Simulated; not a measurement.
Pulling on the Sn1–H4 bond in BrFH2Sn (SMILES [F][SnH2][Br]) (multiplicity 1 held, fragments rigid). Energies count from the point at 1.700 Å.
Geometry at that point (charge 0, multiplicity 1):
```
atom    x (Å)    y (Å)    z (Å)
----  -------  -------  -------
Sn    -0.8209  -0.2542   0.0412
F     -1.5335   1.4364  -0.5548
Br     1.6422   0.0461   0.0704
H     -1.2425  -1.3772  -1.1627
H     -1.3881  -0.4538   1.6308
```

Restricted levels (R-, RO-) in cc, def2 and unpolarised 6-31G sets keep to the state of the molecule at rest. U- levels take the lowest unrestricted solution at each point, which mixes spins at long bonds. Active spaces are followed from a long bond inwards. Levels need not reach the same state.

Cores are frozen in the correlated methods. Filled d and f shells under p-block atoms count as core.

The values were computed with an electronic-structure code. Values without a source in brackets are computed. In def2 rows elements past Kr take small-core potentials, without spin–orbit coupling.

```
level                                 energy at R = 5.438 Å (eV)
------------------------------------  --------------------------
U-PBE/def2-TZVPP                                           3.029
R-r2SCAN/def2-TZVPP                                          [?]
U-B3LYP/def2-TZVPP                                         3.154
R-MP2/def2-TZVPP                                             [?]
U-MP2/def2-TZVPP                                           3.182
R-CCSD(T)/def2-TZVPP                                       2.954
U-CCSD(T)/def2-TZVPP                                       3.306
SC-NEVPT2 on CASSCF(2,2)/def2-TZVPP                        3.160
FIC-MRCISD+Q on CASSCF(2,2)/def2-TZVPP                     3.293
```

At this distance restricted coupled cluster has broken down: the low R-CCSD(T) value is a failure of the method on a closed-shell reference, not the bond's true energy.

Task: Fill in the missing entries.

Result: 
- R-r2SCAN/def2-TZVPP, energy at R = 5.438 Å (eV): 4.692
- R-MP2/def2-TZVPP, energy at R = 5.438 Å (eV): 4.173

Doubts at one or more of the structures used: a spin-contaminated determinant (U-PBE/def2-TZVPP, U-B3LYP/def2-TZVPP, U-MP2/def2-TZVPP, U-CCSD(T)/def2-TZVPP); a restricted determinant that unrestricted orbitals would lower (R-r2SCAN/def2-TZVPP, R-MP2/def2-TZVPP, R-CCSD(T)/def2-TZVPP); other coupled-cluster roots lie near (R-CCSD(T)/def2-TZVPP).
